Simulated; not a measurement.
Th III, configuration [Rn] 5f1 6d1. Calculated with a radial shooting solver on a logarithmic mesh with Libxc functionals: scalar-relativistic Kohn-Sham, PBE, spin-polarised, spherical densities, point nucleus; open shells are filled with parallel spins first (spin-orbit coupling, left out, can overturn this in heavy ions).

Normalised radial functions P(r) = r R(r), r in bohr:

r         5d down
0.003158   0.0005
0.004314   0.0011
0.005894   0.0024
0.008117   0.0056
0.01109    0.0123
0.01527    0.0270
0.02086    0.0559
0.0285     0.1094
0.03925    0.2007
0.05362    0.3227
0.07385    0.4392
0.1009     0.4414
0.1378     0.2097
0.1898    -0.2609
0.2593    -0.6377
0.3571    -0.4762
0.4878     0.2643
0.6665     1.0181
0.9178     1.1768
1.254      0.7729
1.727      0.3030
2.359      0.0704
3.223      0.0084
4.438      0.0004
6.063      0.0000
8.35       0.0000
11.41      0.0000

5d down: eigenvalue -99.286 eV, 2 radial nodes at r = 0.161, 0.443 bohr, <r> = 0.932 bohr, 90 % of the charge inside 1.36 bohr.

Run time: the run behind this took 0.52 s of wall time on one thread (processor not recorded).
